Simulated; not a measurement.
Reactions of C2H8O2Sn (`[CH3][Sn]([CH3])([OH])[OH]`).

Computed with an electronic-structure code on PBE0-D4/def2-TZVP structures; ΔE is electronic, products minus reactants. CBS: MP2 limit from def2 TZ/QZ plus the TZ coupled-cluster correction, frozen cores. This one scheme is used for every species. DFT in def2-TZVPP. Elements past krypton have def2 core potentials. For Sn outer-core shells are correlated without core-valence functions, which leaves a few kJ/mol of doubt a bond. Each species was taken in one conformer, which may not be the lowest.

```json
{"reaction": "`[CH3][Sn]([CH3])([OH])[OH]` + `C[NH][AlH][OH]` → `C[N](C)[AlH][OH]` + `[CH3][SnH]([OH])[OH]`", "CCSD(T)/CBS(def2) (kJ/mol)": "70"}
{"reaction": "`[CH3][Sn]([CH3])([OH])[OH]` → `[CH3][Sn][CH3]` + hydrogen peroxide", "CCSD(T)/CBS(def2) (kJ/mol)": "?"}
{"reaction": "`[CH3][Sn]([CH3])([OH])[OH]` + H₂ → `[CH3][SnH]([OH])[OH]` + CH₄", "CCSD(T)/CBS(def2) (kJ/mol)": "-27"}
{"reaction": "`[CH3][Sn]([CH3])([OH])[OH]` + `[NH2][Al]([OH])[OH]` → `C[NH][Al]([OH])[OH]` + `[CH3][SnH]([OH])[OH]`", "CCSD(T)/CBS(def2) (kJ/mol)": "87"}
{"reaction": "`[CH3][Sn]([CH3])([OH])[OH]` + H–F → `[CH3][Sn]([OH])([OH])[F]` + CH₄", "CCSD(T)/CBS(def2) (kJ/mol)": "-81"}
```

(1) Fill in the missing values. (An estimate is asked.)

Largest T1 diagnostic: 0.014, for `[CH3][Sn]([OH])([OH])[F]`.

Results:

(1) The calculation gave: `[CH3][Sn]([CH3])([OH])[OH]` → `[CH3][Sn][CH3]` + hydrogen peroxide: +494.0 kJ/mol.

Wall times of runs on species here (2 to 13 atoms): PBE0-D4/def2-TZVPP single point (12 runs), 0.05 to 4.5 s each; PBE0-D4/def2-TZVP vibrational analysis (11 runs), 0.15 s to 4.9 min each. They ran on 2 to 4 threads of various AMD EPYC and Arm Neoverse processors (where recorded). Some hosts were shared, and the program was a development build.
